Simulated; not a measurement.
Species: Al3+. Configuration: [Ne]. Method: scalar-relativistic Kohn-Sham, PBE, spin-polarised, spherical densities, point nucleus; computed with a radial shooting solver on a logarithmic mesh with Libxc functionals.

Local quantities along the radius. ELF = 1/(1 + alpha^2) is the electron localisation function; alpha = (tau - tau_W)/tau_unif compares the Pauli kinetic energy density with that of the uniform gas (summed over spins). tau is taken from the large components.

```
   r/bohr * ELF (the largest magnitude, 1, reaches the edge; | marks zero)
 0.004705 |                                                      *
 0.005221 |                                                      *
 0.005747 |                                                      *
 0.006377 |                                                      *
 0.007075 |                                                      *
 0.007788 |                                                      *
 0.008642 |                                                      *
 0.009589 |                                                      *
  0.01056 |                                                      *
  0.01171 |                                                      *
  0.01289 |                                                      *
  0.01431 |                                                      *
  0.01587 |                                                      *
  0.01747 |                                                      *
  0.01939 |                                                      *
  0.02151 |                                                      *
  0.02368 |                                                      *
  0.02628 |                                                      *
  0.02892 |                                                      *
  0.03209 |                                                      *
  0.03561 |                                                      *
   0.0392 |                                                      *
  0.04349 |                                                      *
  0.04788 |                                                      *
  0.05312 |                                                      *
  0.05895 |                                                      *
  0.06489 |                                                      *
    0.072 |                                                      *
  0.07989 |                                                     *
  0.08794 |                                                     *
  0.09758 |                                                    *
   0.1074 |                                                  *
   0.1192 |                                             *
   0.1322 |                                      *
   0.1456 |                              *
   0.1615 |                    *
   0.1792 |              *
   0.1973 |           *
   0.2189 |          *
    0.241 |            *
   0.2674 |                *
   0.2967 |                       *
   0.3266 |                              *
   0.3624 |                                     *
   0.3989 |                                         *
   0.4426 |                                            *
   0.4911 |                                              *
   0.5406 |                                               *
   0.5998 |                                               *
   0.6656 |                                               *
   0.7326 |                                              *
   0.8129 |                                            *
   0.8948 |                                          *
   0.9929 |                                      *
    1.102 |                                 *
    1.213 |                          *
    1.346 |                 *
    1.493 |         *
    1.644 |    *
    1.824 | *
    2.007 |*
    2.228 *
```

On this mesh the ELF has minima near r = 0.22 bohr, which separate the shells, and maxima near 0.60 (0.87).

The run behind this took 0.1 s (wall time) on one thread of Intel Xeon Platinum 8375C. The host was shared with other jobs, which can slow a run.
